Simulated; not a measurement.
Gas-phase electronic energies from the program, PBE0-D4/def2-TZVP geometries. CCSD(T)/CBS is the MP2 limit (def2-TZVPP, def2-QZVPP) plus CCSD(T) − MP2 in def2-TZVPP, frozen cores. DFT in def2-TZVPP. One conformer a species, not always the lowest.

Consider the redistribution: `[NH2][Al]([OH])[F]` + `C=N[Si](N)(N)F` → `C=[N][Al]([NH2])[OH]` + `N[Si](N)(F)F`.

| level | ΔE (kJ/mol) |
| --- | --- |
| PBE-D4 | 15.0 |
| r2SCAN | 10.3 |
| MP2/def2-QZVPP | 16.2 |
| HF/CBS(def2) | 4.9 |

(1) What does CCSD(T)/CBS give? (Best estimate.)

Largest T1 diagnostic among the species: 0.012.

## Answers

(1) The program gave: +14.9 kJ/mol. The listed levels differ from it by 0.1, -4.6, 1.3, -10.0 kJ/mol.

The D4 term adds +3.6 kJ/mol with B3LYP and +2.0 kJ/mol with PBE0; it sums over pairs of atoms, weighted by their polarisabilities, and B3LYP, whose exchange is more repulsive, gets the larger term. In def2-TZVPP, CCSD(T) changes the Hartree–Fock value by +9.2 kJ/mol (the triples alone add +1.7 kJ/mol) and MP2 changes it by +10.9 kJ/mol.

B3LYP here is the variant with VWN-RPA as its local correlation; programs differ in this.

CCSD(T)/CBS has its own doubt, a few kJ/mol and more with outer-core shells, so smaller differences from it don't rank the levels.

Wall-clock times of runs on species here (7 to 12 atoms): PBE-D4/def2-TZVPP single point (4 runs), 1.4 to 11 s each; PBE0-D4/def2-TZVP vibrational analysis (2 runs), 2.7 to 6.4 min each. They ran on 2 to 4 threads of various AMD EPYC, Arm Neoverse and Intel Xeon processors (where recorded). Some hosts were shared, and the program was a development build.
